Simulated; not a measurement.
Polarisability of the plutonium ion Pu+, [Rn] 5f6 7s1, at imaginary frequency. All-electron calculation, scalar-relativistic Kohn-Sham, PBE, spin-polarised, spherical densities, finite nucleus; open shells are filled with parallel spins first (spin-orbit coupling, left out, can overturn this in heavy ions); Fermi nuclear charge, rms radius 5.8948 fm. Program: a radial shooting solver on a logarithmic mesh with Libxc functionals. Response by self-consistent Sternheimer equations with the Hartree and adiabatic LDA kernel, the relativistic mass of each level held fixed and spin-orbit coupling left out.

w (hartree)  alpha1(iw) (bohr^3)
0.00266                    63.52
0.0143                     63.03
0.0360                     60.48
0.0697                     53.71
0.118                      42.61
0.186                      30.59
0.280                      21.09
0.413                      14.73
0.605                      10.49
0.892                      7.340
1.35                       4.798
2.12                       2.793
3.59                       1.375
6.94                      0.5130
17.5                      0.1145

Static values: alpha1 = 63.54 bohr^3 (9.416 angstrom^3; uncoupled 125.5).

Run time: the calculation behind this took 2.4 s on one thread (processor not recorded).
